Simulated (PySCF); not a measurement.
## Finite-field polarisability of B⁺ (boron, charge +1)

[He] 2s2, closed-shell 1S. All numbers are calculated (PySCF 2.14, scalar relativity by spin-free X2C-1e, in aug-cc-pVDZ-DK (4s3p2d, 23 functions)). Frozen: 1s2. Energy changes in a uniform field (μhartree):

| axis | F (au) | HF | MP2 | CCSD | CCSD(T) |
| --- | --- | --- | --- | --- | --- |
| x | 0.0042 | -101.050 | -94.558 | -84.391 | -84.391 |
| x | 0.0084 | -404.252 | -378.295 | -337.649 | -337.649 |

**Question.** Derive α along x at CCSD(T) from the two fields.

**Answer.** With ΔE = −αF²/2 − γF⁴/24, α = −(16 ΔE(F) − ΔE(2F))/(6F²) = 9.567 bohr³.

**Question.** And the mean polarisability at each level?

**Answer.** HF 11.46, MP2 10.72, CCSD 9.567, CCSD(T) 9.567 bohr³.

A double-zeta set is small for polarisabilities.
